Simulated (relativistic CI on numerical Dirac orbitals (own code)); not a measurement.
# Energy levels of Bk XXXIX

These numbers are calculated, not measured: Dirac-Coulomb-Breit CI, separate exchange-only KLI orbitals for each configuration, model QED (radiative potential, 1s self-energy scaled to tabulated hydrogen-like ionisation energies), unscaled Slater integrals (own radial code, finite nucleus).

Configurations in the expansion (outside the closed core [Ar] 3d10): 4s²4p⁶4d¹⁰4f¹³, 4s²4p⁶4d¹⁰4f¹²5s, 4s²4p⁶4d⁹4f¹⁴, 4s²4p⁶4d¹⁰4f¹¹5s², 4s²4p⁶4d¹⁰4f¹²5p, 4s²4p⁶4d¹⁰4f¹¹5s5p, 4s²4p⁵4d¹⁰4f¹⁴, 4s²4p⁶4d¹⁰4f¹²5d, 4s²4p⁶4d¹⁰4f¹¹5p², 4s²4p⁶4d¹⁰4f¹¹5s5d, 4s²4p⁶4d⁹4f¹²5s², 4s4p⁶4d¹⁰4f¹⁴, 4s²4p⁶4d⁸4f¹⁴5s, 4s²4p⁶4d⁹4f¹³5p, 4s²4p⁶4d¹⁰4f¹²6s, 4s²4p⁶4d¹⁰4f¹²5g. Levels of other configurations are missing.

The lowest level is 4s²4p⁶4d¹⁰4f¹³ ²F°7/2, with 100 % of that term; Hund's rules for 4s²4p⁶4d¹⁰4f¹³ give ²F° with J = 7/2, in agreement.

| No. | Configuration | Term | J | E (eV) | % | Next component (%) | Lifetime (s) |
| --- | --- | --- | --- | --- | --- | --- | --- |
| 1 | 4s²4p⁶4d¹⁰4f¹³ | ²F° | 7/2 | 0.000 | 100 |  |  |
| 2 | 4s²4p⁶4d¹⁰4f¹³ | ²F° | 5/2 | 16.107 | 100 |  | 2.98e-05 |
| 3 | 4f¹²(3H)5s | ⁴H | 13/2 | 236.348 | 95 | 5 ²I |  |
| 4 | 4f¹²(3H)5s | ²H | 11/2 | 238.068 | 61 | 34 ⁴H |  |
| 5 | 4f¹²(3F)5s | ⁴F | 9/2 | 238.395 | 63 | 33 ²G | 2.61e-06 |
| 6 | 4f¹²(3F)5s | ²F | 7/2 | 239.480 | 39 | 38 ²G | 8.85e-07 |
| 7 | 4f¹²(1D)5s | ²D | 5/2 | 244.937 | 52 | 27 ⁴P | 7.83e-06 |
| 8 | 4f¹²(1D)5s | ²D | 3/2 | 245.138 | 53 | 26 ⁴F |  |
| 9 | 4f¹²(3H)5s | ⁴H | 9/2 | 252.515 | 75 | 20 ²H | 2.22e-05 |
| 10 | 4f¹²(3H)5s | ⁴H | 11/2 | 252.574 | 65 | 34 ²H | 1.94e-05 |
| 11 | 4f¹²(3F)5s | ⁴F | 7/2 | 254.233 | 62 | 20 ²G | 3.16e-06 |
| 12 | 4f¹²(1G)5s | ²G | 9/2 | 254.814 | 38 | 31 ²H | 1.69e-05 |
| 13 | 4f¹²(3P)5s | ⁴P | 1/2 | 254.849 | 50 | 35 ²S |  |
| 14 | 4f¹²(3F)5s | ⁴F | 5/2 | 255.396 | 64 | 33 ²F | 4.23e-06 |
| 15 | 4f¹²(3F)5s | ²F | 7/2 | 255.695 | 57 | 19 ⁴F | 1.15e-06 |
| 16 | 4f¹²(3P)5s | ⁴P | 5/2 | 260.646 | 55 | 34 ²F | 1.04e-05 |
| 17 | 4f¹²(3F)5s | ⁴F | 3/2 | 260.991 | 40 | 33 ²P |  |
| 18 | 4f¹²(1I)5s | ²I | 13/2 | 262.481 | 95 | 5 ⁴H |  |
| 19 | 4f¹²(1I)5s | ²I | 11/2 | 262.574 | 94 | 5 ²H |  |
| 20 | 4f¹²(3P)5s | ⁴P | 3/2 | 264.325 | 66 | 30 ²P |  |
| 21 | 4f¹²(3P)5s | ²P | 1/2 | 265.589 | 72 | 28 ⁴P |  |
| 22 | 4f¹²(3H)5s | ⁴H | 7/2 | 269.275 | 65 | 30 ²G | 1.79e-06 |
| 23 | 4f¹²(3H)5s | ²H | 9/2 | 270.358 | 47 | 26 ²G | 9.83e-06 |
| 24 | 4f¹²(1D)5s | ²D | 3/2 | 275.473 | 47 | 31 ⁴F | 8.84e-07 |
| 25 | 4f¹²(1D)5s | ²D | 5/2 | 275.569 | 46 | 24 ²F | 6.78e-07 |
| 26 | 4f¹²(1S)5s | ²S | 1/2 | 288.933 | 64 | 22 ⁴P |  |
| 27 | 4f¹²(3H)5p | ⁴G° | 11/2 | 317.055 | 58 | 21 ²H° | 1.85e-11 |
| 28 | 4f¹²(3H)5p | ²I° | 13/2 | 317.911 | 44 | 27 ⁴I° | 1.89e-11 |
| 29 | 4f¹²(1G)5p | ²F° | 7/2 | 319.058 | 32 | 32 ⁴D° | 1.85e-11 |
| 30 | 4f¹²(3F)5p | ²G° | 9/2 | 319.641 | 36 | 27 ²H° | 1.87e-11 |
| 31 | 4f¹²(1D)5p | ²D° | 3/2 | 325.519 | 38 | 29 ²P° | 1.85e-11 |
| 32 | 4f¹²(1D)5p | ²F° | 5/2 | 325.821 | 46 | 23 ²D° | 1.86e-11 |
| 33 | 4f¹²(3H)5p | ⁴I° | 11/2 | 332.943 | 52 | 20 ²I° | 1.90e-11 |
| 34 | 4f¹²(3H)5p | ⁴G° | 9/2 | 333.267 | 33 | 31 ⁴H° | 1.83e-11 |
| 35 | 4f¹²(3F)5p | ⁴G° | 7/2 | 334.902 | 31 | 25 ²G° | 1.87e-11 |
| 36 | 4f¹²(1G)5p | ²H° | 9/2 | 335.564 | 34 | 26 ²G° | 1.84e-11 |
| 37 | 4f¹²(3F)5p | ⁴F° | 5/2 | 335.831 | 40 | 28 ⁴D° | 1.83e-11 |
| 38 | 4f¹²(1S)5p | ²P° | 1/2 | 335.991 | 49 | 36 ⁴D° | 1.82e-11 |
| 39 | 4f¹²(3F)5p | ²F° | 7/2 | 336.688 | 31 | 28 ⁴G° | 1.80e-11 |
| 40 | 4f¹²(3P)5p | ⁴P° | 3/2 | 341.260 | 27 | 20 ⁴D° | 1.84e-11 |
| 41 | 4f¹²(3F)5p | ⁴G° | 5/2 | 341.965 | 27 | 27 ²D° | 1.82e-11 |
| 42 | 4f¹²(1I)5p | ²K° | 13/2 | 342.766 | 70 | 27 ²I° | 1.91e-11 |
| 43 | 4f¹²(1I)5p | ²H° | 11/2 | 343.566 | 62 | 34 ²I° | 1.79e-11 |
| 44 | 4f¹²(3P)5p | ⁴P° | 1/2 | 344.669 | 53 | 28 ⁴D° | 1.85e-11 |
| 45 | 4f¹²(3P)5p | ⁴D° | 3/2 | 346.230 | 48 | 30 ²P° | 1.80e-11 |
| 46 | 4f¹²(3H)5p | ⁴I° | 9/2 | 349.789 | 49 | 36 ²H° | 1.90e-11 |
| 47 | 4f¹²(3H)5p | ²G° | 7/2 | 351.984 | 41 | 27 ⁴H° | 1.74e-11 |
| 48 | 4f¹²(1D)5p | ²F° | 5/2 | 356.179 | 44 | 25 ⁴G° | 1.85e-11 |
| 49 | 4f¹²(1D)5p | ²D° | 3/2 | 357.319 | 40 | 25 ²P° | 1.76e-11 |
| 50 | 4f¹²(1S)5p | ²P° | 1/2 | 370.722 | 73 | 19 ⁴D° | 1.77e-11 |
| 51 | 4s²4p⁶4d⁹4f¹⁴ | ²D | 5/2 | 397.824 | 100 |  | 3.28e-13 |
| 52 | 4f¹²(3H)5p | ⁴I° | 15/2 | 426.974 | 95 | 5 ²K° | 1.38e-12 |
| 53 | 4f¹²(3F)5p | ⁴G° | 11/2 | 428.531 | 47 | 43 ²H° | 1.36e-12 |
| 54 | 4f¹²(3H)5p | ²G° | 9/2 | 428.574 | 62 | 25 ⁴G° | 1.34e-12 |
| 55 | 4f¹²(3H)5p | ⁴H° | 13/2 | 430.332 | 67 | 30 ²I° | 1.32e-12 |
| 56 | 4f¹²(1G)5p | ²G° | 9/2 | 430.342 | 45 | 40 ⁴F° | 1.35e-12 |
| 57 | 4f¹²(3F)5p | ²F° | 7/2 | 430.810 | 48 | 24 ⁴D° | 1.35e-12 |
| 58 | 4f¹²(1G)5p | ²F° | 5/2 | 431.341 | 41 | 40 ²D° | 1.33e-12 |
| 59 | 4f¹²(3F)5p | ⁴G° | 11/2 | 431.924 | 46 | 43 ²H° | 1.32e-12 |
| 60 | 4f¹²(1D)5p | ²D° | 5/2 | 435.812 | 49 | 19 ²F° | 1.35e-12 |
| 61 | 4f¹²(1D)5p | ²P° | 3/2 | 436.993 | 42 | 25 ²D° | 1.34e-12 |
| 62 | 4f¹²(1D)5p | ²F° | 7/2 | 438.329 | 51 | 24 ⁴D° | 1.32e-12 |
| 63 | 4f¹²(1D)5p | ²P° | 1/2 | 439.224 | 58 | 27 ⁴D° | 1.30e-12 |
| 64 | 4f¹²(3H)5p | ⁴G° | 7/2 | 442.736 | 57 | 27 ²G° | 1.35e-12 |
| 65 | 4f¹²(3H)5p | ⁴I° | 13/2 | 443.063 | 69 | 28 ²I° | 1.38e-12 |
| 66 | 4f¹²(3H)5p | ⁴G° | 9/2 | 444.039 | 41 | 25 ⁴H° | 1.35e-12 |
| 67 | 4f¹²(3H)5p | ⁴H° | 11/2 | 445.540 | 41 | 25 ²H° | 1.33e-12 |
| 68 | 4f¹²(3H)5p | ²I° | 11/2 | 446.162 | 36 | 25 ⁴G° | 1.35e-12 |
| 69 | 4f¹²(3H)5p | ⁴G° | 5/2 | 446.206 | 30 | 22 ²F° | 1.33e-12 |
| 70 | 4f¹²(1G)5p | ²G° | 7/2 | 446.496 | 34 | 19 ⁴D° | 1.33e-12 |

Energies count from the lowest computed level; ° marks odd parity; lifetimes are radiative, by E1, M1, E2, M2 decay to levels of this space only; some are left blank where a channel outside the calculation adds to the decay or the decay crosses a small, uncertain gap. Percentages are summed over parent terms; the parents shown are those of the largest component, closed shells are left out there.

The mean weight of the leading LS term, summed over parents, in these 70 levels is 54 %, and that of the leading jj configuration (from the same eigenvectors) 98 %, so jj coupling describes them better and the LS labels are nominal.

At this charge energies of transitions that change n are usually good to better than 1 %, and those within a shell (Δn = 0) to a few per cent.

LS names give the leading component of a level, which can be under half, so a name can repeat, a term be missing and a line seem to break the LS rules.

The run behind this took 2.1 s of wall time on one thread (processor not recorded).
